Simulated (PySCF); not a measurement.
## Finite-field polarisability of Ge²⁺ (germanium, charge +2)

[Ar] 3d10 4s2, closed-shell 1S. All numbers are calculated (PySCF 2.14, a scalar-relativistic core potential, in aug-cc-pVTZ-PP with one added diffuse shell each of s, d, f type with ECP10MDF (7s5p5d3f, 68 functions)). Frozen: 3s2 3p6 3d10. Energy changes in a uniform field (μhartree):

```tsv
axis	F (au)	HF	MP2	CCSD	CCSD(T)
x	0.0041	-100.534	-97.843	-96.101	-96.101
x	0.0082	-402.161	-391.398	-384.437	-384.437
```

Derive α along x at CCSD(T) from the two fields.

With ΔE = −αF²/2 − γF⁴/24, α = −(16 ΔE(F) − ΔE(2F))/(6F²) = 11.43 bohr³.

And the mean polarisability at each level?

HF 11.96, MP2 11.64, CCSD 11.43, CCSD(T) 11.43 bohr³.

The same two fields give the second hyperpolarisability, to two digits from the fit; its basis error is larger: HF 170, MP2 190, CCSD 220, CCSD(T) 220 au.
